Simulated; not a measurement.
The numbers below are computed, except where a source is named.
U2+, configuration [Rn] 5f3.75 6d0.25 (fractional occupations, a model configuration).

Code: a radial shooting solver on a logarithmic mesh with Libxc functionals. Model: Dirac Kohn-Sham, BLYP, spin-unpolarised, spherical densities, finite nucleus; open shells are shared between the two j in proportion to 2j + 1; Fermi nuclear charge, rms radius 5.8571 fm.

Energy parts (eV):
total: -763700.98
kinetic: 933833.10
electron-nucleus: -1968519.94
Hartree: 284034.58
exchange-correlation: -13048.72

Orbitals (lengths in bohr, moments of r in powers of bohr; r(90%) holds 90 % of the orbital's charge):
| orbital | occ. | eigenvalue (eV) | <1/r> | r(90%) | <r^4> | small-component weight |
|---|---|---|---|---|---|---|
| 1s1/2 | 2 | -115665.0 | 122.4 | 0.0253 | 1.963e-07 | 1.27e-01 |
| 2s1/2 | 2 | -21611.91 | 30.96 | 0.0895 | 0.00002664 | 3.00e-02 |
| 2p1/2 | 2 | -20863.73 | 30.95 | 0.0775 | 0.00001520 | 3.02e-02 |
| 2p3/2 | 4 | -17036.07 | 22.79 | 0.0910 | 0.00002871 | 2.55e-02 |
| 3s1/2 | 2 | -5462.363 | 11.27 | 0.217 | 0.0009472 | 1.03e-02 |
| 3p1/2 | 2 | -5116.896 | 11.19 | 0.209 | 0.0008019 | 1.03e-02 |
| 3p3/2 | 4 | -4235.066 | 9.030 | 0.235 | 0.001274 | 8.89e-03 |
| 3d3/2 | 4 | -3679.069 | 8.934 | 0.210 | 0.0008069 | 8.79e-03 |
| 3d5/2 | 6 | -3500.070 | 8.499 | 0.217 | 0.0009214 | 8.44e-03 |
| 4s1/2 | 2 | -1398.366 | 4.831 | 0.459 | 0.01925 | 3.73e-03 |
| 4p1/2 | 2 | -1241.717 | 4.725 | 0.462 | 0.01957 | 3.64e-03 |
| 4p3/2 | 4 | -1011.830 | 3.982 | 0.513 | 0.02985 | 3.11e-03 |
| 4d3/2 | 4 | -759.9452 | 3.802 | 0.521 | 0.03137 | 2.90e-03 |
| 4d5/2 | 6 | -717.6516 | 3.649 | 0.537 | 0.03526 | 2.77e-03 |
| 4f5/2 | 6 | -386.6296 | 3.382 | 0.546 | 0.03779 | 2.43e-03 |
| 4f7/2 | 8 | -375.6144 | 3.325 | 0.554 | 0.04000 | 2.38e-03 |
| 5s1/2 | 2 | -317.8769 | 2.142 | 0.944 | 0.3498 | 1.20e-03 |
| 5p1/2 | 2 | -256.9332 | 2.031 | 0.990 | 0.4210 | 1.10e-03 |
| 5p3/2 | 4 | -202.5811 | 1.756 | 1.10 | 0.6497 | 9.23e-04 |
| 5d3/2 | 4 | -113.0149 | 1.531 | 1.27 | 1.123 | 7.29e-04 |
| 5d5/2 | 6 | -104.9842 | 1.473 | 1.31 | 1.281 | 6.89e-04 |
| 6s1/2 | 2 | -58.2936 | 0.8961 | 2.11 | 8.733 | 2.86e-04 |
| 6p1/2 | 2 | -40.9096 | 0.7904 | 2.40 | 14.41 | 2.26e-04 |
| 6p3/2 | 4 | -32.2658 | 0.6760 | 2.75 | 24.88 | 1.72e-04 |
| 7s1/2 | 0 | -14.4779 | 0.3503 | 5.10 | 294.0 | 5.04e-05 |
| 5f5/2 | 1.60714 | -14.2472 | 0.9010 | 2.49 | 18.76 | 2.82e-04 |
| 6d3/2 | 0.1 | -13.6559 | 0.4502 | 4.21 | 132.6 | 7.52e-05 |
| 5f7/2 | 2.14286 | -13.4584 | 0.8734 | 2.59 | 22.01 | 2.67e-04 |
| 6d5/2 | 0.15 | -13.0525 | 0.4310 | 4.38 | 154.1 | 6.91e-05 |
| 7p1/2 | 0 | -10.8034 | 0.2970 | 6.02 | 568.7 | 3.73e-05 |
| 7p3/2 | 0 | -9.5413 | 0.2677 | 6.66 | 854.1 | 3.20e-05 |

The highest occupied level is 6d5/2 at -13.053 eV. The configuration is held as typed, so some empty levels lie below it. The density falls to 0.001 e/bohr^3 at r = 3.94 bohr.

Run time: the run behind this needed 0.2 s of wall time on one thread (processor not recorded).
